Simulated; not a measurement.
Isolated molecules relaxed with PBE0-D4/def2-TZVP; ΔE leaves out vibrations. CCSD(T)/CBS is the MP2 limit (def2-TZVPP, def2-QZVPP) plus CCSD(T) − MP2 in def2-TZVPP, frozen cores. Functionals use def2-TZVPP. For Se outer-core shells are correlated without core-valence functions, which leaves a few kJ/mol of doubt a bond. Scalar relativity is left out up to krypton. One conformer a species, not always the lowest.

`[F][Zn][CH2][SeH]` + `CC(C)S` → `C[CH](S)[Zn][F]` + `CC[SeH]`  (formal exchange of groups at a Zn–C bond)

`[F][Zn][CH2][SeH]`:

Cartesian coordinates in Å:
```
F 3.207 1.021 0.371
Zn 1.512 0.639 0.165
C -0.356 0.257 -0.065
Se -0.649 -1.670 0.015
H -0.922 0.746 0.728
H -0.684 0.637 -1.032
H -2.107 -1.630 -0.183
```

`CC(C)S`:

Cartesian coordinates in Å:
```
C -1.223 0.106 0.514
C 0.270 0.325 0.345
C 0.964 -0.877 -0.268
S 0.632 1.859 -0.570
H -1.701 0.970 0.976
H -1.697 -0.065 -0.457
H -1.412 -0.774 1.137
H 0.713 0.532 1.326
H 0.800 -1.767 0.347
H 0.566 -1.082 -1.266
H 2.038 -0.711 -0.360
H 0.051 1.485 -1.723
```

`C[CH](S)[Zn][F]`:

```xyz
10

C     0.215    1.220   -0.535
C    -0.041   -0.264   -0.309
S    -1.841   -0.463   -0.037
Zn    0.866   -1.000    1.232
F     1.618   -1.690    2.657
H    -0.056    1.822    0.336
H     1.270    1.402   -0.751
H    -0.371    1.590   -1.384
H     0.223   -0.813   -1.214
H    -1.882   -1.804    0.006
```

`CC[SeH]`:

Z-matrix (Å, degrees):
```
C
C 1 1.512
H 1 1.091 2 111.2
H 1 1.095 2 110.4 3 120.3
H 1 1.092 2 111.2 3 -120.1
Se 2 1.958 1 114.0 3 57.4
H 2 1.090 1 112.1 3 -179.9
H 2 1.092 1 111.4 3 -59.4
H 6 1.469 2 95.0 1 63.4
```

```csv
level,ΔE (kJ/mol)
ωB97X-V,21.3
HF/def2-TZVPP,24.2
CCSD(T)/def2-TZVPP,21.2
SCS-MP2/def2-QZVPP,21.0
```

Question: What does CCSD(T)/CBS give? (Best estimate.)

Answer: The calculation gave: +20.6 kJ/mol. The listed levels differ from it by 0.7, 3.6, 0.6, 0.4 kJ/mol.

Largest T1 diagnostic among the species: 0.015.

From PBE to PBE0 (25 % exact exchange), in def2-TZVPP and without D4, ΔE moves by +4.2 kJ/mol.

CCSD(T)/CBS has its own doubt, a few kJ/mol and more with outer-core shells, so smaller differences from it don't rank the levels.

Wall times of runs on species here (7 to 12 atoms): PBE0-D4/def2-TZVPP single point (4 runs), 1.8 to 12 s each on 2 to 4 threads; wB97X-V/def2-TZVPP single point (4 runs), 4.1 to 18 s each on 2 to 4 threads; MP2/def2-QZVPP single point (2 runs), 14 to 30 s each on 2 to 4 threads; PBE0-D4/def2-TZVP relaxation (4 runs), 10 to 33 s each on 2 to 4 threads, plus one NVIDIA H100 GPU for one of the runs; CCSD(T)/def2-TZVPP single point (2 runs), 59 s to 1.9 min each on 2 to 4 threads; PBE0-D4/def2-TZVP vibrational analysis (3 runs), 93 s to 2.5 min each on 2 to 4 threads. The processor was AMD EPYC 7R13 (where recorded). Some hosts and some GPUs were shared, so the times are rough. The program was a development build.
